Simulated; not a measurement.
Values are calculated unless marked as measured or tabulated.
Q: The table gives one normalised radial function P(r) = r R(r) of Ra23+ in [Kr] 4d10 4f14 5s2 5p3 (r in bohr). Level of theory: scalar-relativistic Kohn-Sham, SCAN, spin-polarised, spherical densities, finite nucleus; open shells are filled with parallel spins first (spin-orbit coupling, left out, can overturn this in heavy ions); meta-GGA in the generalised Kohn-Sham scheme; Fermi nuclear charge, rms radius 5.7211 fm (a radial shooting solver on a logarithmic mesh with Libxc functionals).

r           P
0.00189    0.0003
0.00282    0.0007
0.004207   0.0021
0.006275   0.0060
0.009362   0.0169
0.01397    0.0460
0.02083    0.1186
0.03108    0.2804
0.046      0.5695
0.06862    0.9472
0.1024     1.0782
0.1527     0.4145
0.2278    -0.9910
0.3399    -1.8318
0.5071    -1.2633
0.7564    -0.3635
1.128     -0.0345
1.684     -0.0006
2.511     0.0000

Which n and l does it have? It may be an empty orbital.

A: n = 4, l = 2: the number of nodes gives n - l - 1 = 1, the rise at small r (about r^(l+1), flatter next to the nucleus through relativity) gives l, and the extent must fit the shell. The curve is that of 4d up; the table hardly tells the two spins apart. 4d up: eigenvalue -1133.9 eV, 1 radial node at r = 0.174 bohr, <r> = 0.379 bohr, 90 % of the charge inside 0.560 bohr.

Timing: the run behind this took 0.23 s of wall time on one thread (processor not recorded).
